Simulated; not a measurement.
Compare A (`C[SiH2]C1=NC1`) with its isomer B (`C#CN(C)[SiH3]`).

Isolated molecules relaxed with PBE0-D4/def2-TZVP; ΔE leaves out vibrations. CCSD(T)/CBS is the MP2 limit (def2-TZVPP, def2-QZVPP) plus CCSD(T) − MP2 in def2-TZVPP, frozen cores. Functionals use def2-TZVPP. B3LYP here is the variant with VWN-RPA as its local correlation; programs differ in this. Each species was taken in one conformer, which may not be the lowest.

**Question.** Which isomer does CCSD(T)/CBS put lower? Give the gap. (Estimate.)

**Answer.** The calculation gave: A, by 18.4 kJ/mol.

**Question.** Give E(B) − E(A) in kJ/mol with BLYP-D4, CCSD(T)/def2-SVP, LDA (SPW92), PBE0-D4, CCSD/def2-TZVPP, B3LYP, B2PLYP. (Estimate.)

**Answer.** The calculation gave: BLYP-D4 10.0, CCSD(T)/def2-SVP 21.5, LDA (SPW92) 19.6, PBE0-D4 30.9, CCSD/def2-TZVPP 17.5, B3LYP 11.5, B2PLYP 11.7. None reverses the order clearly.

**Question.** Does the order hold for the free energy at 298.15 K (harmonic terms from PBE0-D4)? (An estimate is asked.)

**Answer.** Computed: Yes: G(B) − G(A) = +13.0 kJ/mol, for one conformer each.

Largest T1 diagnostic: 0.012.

From BLYP to BHLYP (50 % exact exchange), in def2-TZVPP and without D4, E(B) − E(A) moves by −9.7 kJ/mol. In def2-TZVPP, CCSD(T) changes the Hartree–Fock value by +27.6 kJ/mol (the triples alone add +3.8 kJ/mol) and MP2 changes it by +23.9 kJ/mol.

Wall-clock times of runs on species here (12 atoms): BLYP-D4/def2-TZVPP single point (2 runs), 2.1 to 2.6 s each; CCSD(T)/def2-SVP single point (2 runs), 4.6 to 6 s each; PBE0-D4/def2-TZVP relaxation (2 runs), 20 to 32 s each; PBE0-D4/def2-TZVP vibrational analysis (2 runs), 2.2 to 2.5 min each. They ran on 4 threads of AMD EPYC 7R13 or Arm Neoverse V2. The hosts were shared with other jobs. The program was a development build.
